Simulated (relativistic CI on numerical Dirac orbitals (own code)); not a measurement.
Calculated levels, Og LXXIV

Method of calculation: Dirac-Coulomb-Breit CI, KLI orbitals optimised for each configuration, QED by a radiative potential, unscaled Slater integrals (own radial code, finite nucleus).

Configurations in the expansion (outside the closed core [Ar] 3d10): 4s²4p⁶4d⁹, 4s²4p⁶4d⁸4f, 4s²4p⁵4d¹⁰, 4s²4p⁵4d⁹4f, 4s4p⁶4d¹⁰, 4s²4p⁶4d⁸5s, 4s²4p⁶4d⁷4f5s, 4s4p⁶4d⁹4f, 4s²4p⁶4d⁸5p, 4s²4p⁶4d⁸5d, 4s²4p⁵4d⁹5s, 4s²4p⁶4d⁷5s5p, 4s²4p⁶4d⁸5f, 4s4p⁶4d⁸4f5s, 4s²4p⁵4d⁹5d, 4s²4p⁶4d⁸6p, 4p⁶4d¹⁰4f, 4s²4p⁶4d⁸6f, 4s²4p⁵4d⁹5g, 4s4p⁶4d⁹5p, 4s²4p⁵4d⁹6s, 4s²4p⁶4d⁸7p, 4s²4p⁶4d⁸7f, 4s²4p⁶4d⁷5s², 4s²4p⁶4d⁶4f5s², 4s²4p⁵4d⁷4f5s², 4s4p⁶4d⁷4f5s², 4p⁶4d¹⁰5s, 4p⁵4d¹⁰4f5s. Double excitations out of closed p, d and f shells are left out; levels of such configurations are missing from the list, as are those of other unlisted configurations, and high levels can miss mixing partners.

The lowest level is 4s²4p⁶4d⁹ ²D5/2, with 100 % of that term; Hund's rules for 4s²4p⁶4d⁹ give ²D with J = 5/2, in agreement.

```csv
No.,Configuration,Term,J,E (10³ cm⁻¹),%,Landé g,Lifetime (s)
1,4s²4p⁶4d⁹,²D,5/2,0.0,100,1.186,
2,4s²4p⁶4d⁹,²D,3/2,1589.2,100,0.784,1.57e-08
3,4d⁸(1D)4f,²F°,5/2,3258.5,29,1.129,3.01e-10
4,4d⁸(3F)4f,⁴P°,3/2,3286.4,35,1.482,2.59e-11
5,4d⁸(3F)4f,⁴F°,7/2,3297.8,35,1.114,6.56e-11
6,4d⁸(3F)4f,²I°,13/2,3315.5,46,1.056,
7,4d⁸(3F)4f,⁴G°,9/2,3338.6,31,1.077,6.05e-04
8,4d⁸(1D)4f,²F°,5/2,3351.3,38,1.068,2.02e-10
9,4d⁸(3F)4f,⁴H°,11/2,3359.0,34,1.078,1.50e-03
10,4d⁸(1D)4f,²G°,7/2,3396.7,34,1.051,1.58e-08
11,4d⁸(1D)4f,²D°,3/2,3408.0,47,0.898,3.36e-10
12,4d⁸(1D)4f,²H°,9/2,3434.0,36,1.022,2.79e-04
13,4d⁸(1D)4f,²P°,1/2,3443.1,50,0.396,2.29e-06
14,4d⁸(1S)4f,²F°,5/2,3554.7,56,0.869,2.65e-09
15,4d⁸(3F)4f,⁴I°,15/2,3789.2,81,1.162,7.96e-07
16,4d⁸(3F)4f,²P°,1/2,3801.8,46,1.300,3.97e-09
17,4d⁸(3F)4f,²G°,9/2,3806.6,54,1.155,4.41e-07
18,4d⁸(3F)4f,⁴H°,13/2,3828.6,67,1.164,7.58e-07
19,4d⁸(3F)4f,²F°,7/2,3862.1,50,1.151,1.37e-09
20,4d⁸(1D)4f,²H°,11/2,3863.3,47,1.153,6.26e-07
21,4d⁸(1D)4f,²P°,3/2,3920.5,40,1.175,2.69e-12
22,4d⁸(1D)4f,²G°,9/2,3928.0,47,1.153,5.63e-07
23,4d⁸(1D)4f,²D°,5/2,3960.1,49,1.130,4.30e-10
24,4d⁸(3F)4f,⁴G°,11/2,3964.0,50,1.155,5.36e-07
25,4s²4p⁶4d⁸4f,²D°,3/2,4005.8,38,1.162,2.46e-12
26,4d⁸(1S)4f,²F°,7/2,4074.7,54,1.137,2.63e-10
27,4d⁸(3F)4f,²D°,5/2,4114.5,29,1.143,3.88e-13
28,4d⁸(1D)4f,²F°,7/2,4120.8,35,1.109,3.77e-13
29,4s²4p⁵4d¹⁰,²P°,3/2,4601.6,71,1.333,8.62e-13
30,4d⁸(3P)4f,⁴F°,3/2,4813.8,73,0.570,7.78e-11
```

Energies count from the lowest computed level; ° marks odd parity; lifetimes are radiative, by E1, M1, E2, M2, E3 decay to levels of this space only; some are left blank where a channel outside the calculation adds to the decay or the decay crosses a small, uncertain gap. Percentages are summed over parent terms; the parents shown are those of the largest component, closed shells are left out there.

The mean weight of the leading LS term, summed over parents, in these 30 levels is 50 %, and that of the leading jj configuration (from the same eigenvectors) 97 %, so jj coupling describes them better and the LS labels are nominal.

At this charge energies of transitions that change n are usually good to better than 1 %, and those within a shell (Δn = 0) to a few per cent.

LS names give the leading component of a level, which can be under half, so a name can repeat, a term be missing and a line seem to break the LS rules.

Run time: the calculation behind this took 2.8 s of wall time on one thread of Intel Xeon 6975P-C (Granite Rapids). The host was shared with other jobs.
